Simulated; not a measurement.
## Worked example: GaH2(CH3) + C2H4I2 → GaH2I + C3H7I

Species: GaH2(CH3), singlet; C2H4I2 (1,2-diiodoethane) `ICCI`, singlet; GaH2I `[GaH2][I]`, singlet; C3H7I `CCCI`, singlet. The partners trade CH3 for I: Ga–CH3 and C–I bonds give way to Ga–I and C–CH3.

Shapes, held fixed at every level: PBE0-D4/def2-TZVP. Flexible molecules stand in one conformer, not always the lowest. Programs: an electronic-structure code. Electronic energies: no zero-point or thermal term.

At CCSD(T)/def2-TZVPP; 1 Eh = 2625.50 kJ/mol:

| species | energy (Eh) |
| --- | --- |
| GaH2(CH3) | -1964.481514 |
| C2H4I2 | -672.759388 |
| GaH2I | -2221.839470 |
| C3H7I | -415.458076 |

**Question.** Work out ΔE of the reaction at this level.

**Answer.** 
1. Products less reactants: (-2221.839470) + (-415.458076) − [(-1964.481514) + (-672.759388)] = -0.056644 Eh = -148.7 kJ/mol.

Other levels give -176.0 (HF/def2-TZVPP) to -145.7 kJ/mol (PBE-D4/def2-TZVPP). No measured value is set beside it here. For atoms past krypton def2 sets carry core potentials with scalar relativity. Relativity is left out for Ga unless named. Correlated rows may include outer-core shells of Ga, I, which these sets cover unevenly.

Cost: 23 timed runs behind this (inputs of 4 to 11 atoms) needed 1.3 s to 3 min of wall time each (median 5.5 s), on 1 to 4 threads of various Arm Neoverse and Intel Xeon processors (where recorded). Some hosts were shared, and the program was a development build.
